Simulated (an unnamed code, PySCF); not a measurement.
Ga(F)(Cl)2(SH2) (Cl2FGaH2S), SMILES S.[F][Ga]([Cl])[Cl] (of its parts, which are bonded in the computed structure), neutral, multiplicity 1.

Coordinates come from a B3LYP-D3(BJ)/def2-SVP optimisation. The geometry has at least one imaginary mode, so it is a saddle point at that level. The structure was generated by enumeration; whether it is a known compound was not checked.

Vertical ionisation energy (IE) and electron affinity (EA) in eV. Rows of orbital energies are one-electron estimates. Where ΔSCF, EOM or ADC give a negative EA the extra electron is unbound and the value depends on the basis.

```csv
level,IE,EA
"−ε(HOMO), −ε(LUMO), ωB97X/def2-TZVP (PySCF)",11.46,-0.97
"−ε(HOMO), −ε(LUMO), PBE/def2-TZVP (PySCF)",7.54,2.08
"ΔSCF, PBE/def2-SVPD (unnamed code), final states of multiplicity 2 and 2",…,…
```

**Question.** Fill in the missing entries. (The exact figures need the calculation; the answer reports its results.)

**Answer.** 
- ΔSCF, PBE/def2-SVPD (unnamed code), final states of multiplicity 2 and 2, IE: 10.55
- ΔSCF, PBE/def2-SVPD (unnamed code), final states of multiplicity 2 and 2, EA: 0.27

**Question.** What vertical singlet–triplet gap does ΔSCF give with PBE/def2-SVPD (unnamed code)? (An estimate is asked for; the answer gives what the named calculation found.)

**Answer.** 5.49 eV (triplet above singlet where positive).
